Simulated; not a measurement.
Question: These are the eigenvalues of the occupied orbitals of an atom or ion with whole-number occupations (hartree). Calculated with a radial shooting solver on a logarithmic mesh with Libxc functionals: scalar-relativistic Kohn-Sham, PBE, spin-polarised, spherical densities, finite nucleus; Fermi nuclear charge, rms radius of each element as measured or else 0.836 A^(1/3) + 0.57 fm.

| orbital | eigenvalue |
|---|---|
| 1s up | -4148.790 |
| 1s down | -4148.790 |
| 2s up | -772.7442 |
| 2s down | -772.7435 |
| 2p up | -644.8549 |
| 2p down | -644.8543 |
| 3s up | -194.5223 |
| 3s down | -194.5165 |
| 3p up | -158.8959 |
| 3p down | -158.8899 |
| 3d up | -127.3515 |
| 3d down | -127.3467 |
| 4s up | -49.35086 |
| 4s down | -49.34657 |
| 4p up | -37.70012 |
| 4p down | -37.69647 |
| 4d up | -25.75991 |
| 4d down | -25.75592 |
| 4f up | -13.03951 |
| 4f down | -13.03348 |
| 5s up | -11.03592 |
| 5s down | -11.01526 |
| 5p up | -7.46481 |
| 5p down | -7.43696 |
| 5d up | -3.65376 |
| 5d down | -3.61701 |
| 6s up | -1.91346 |
| 6s down | -1.86309 |
| 6p up | -1.06178 |
| 6p down | -1.00984 |
| 7s up | -0.35356 |
| 5f up | -0.32273 |
| 6d up | -0.30775 |

Which element is it, and in what charge state? The configuration may be excited. Open shells, if any, are filled with parallel spins first.

Answer: Z = 91, protactinium, charge +1: Pa+ in [Rn] 5f2 6d1 7s1. The list shows which subshells hold electrons but not how many an open one holds; the 1s level, -4148.8 hartree, gives Z - s = 91.1 by -(Z - s)^2/2, which with screening and relativity narrows Z to a few neighbours, and the depths of the outer levels then fix element, charge and occupations together.

The run behind this needed 0.38 s of wall time on one thread (processor not recorded).
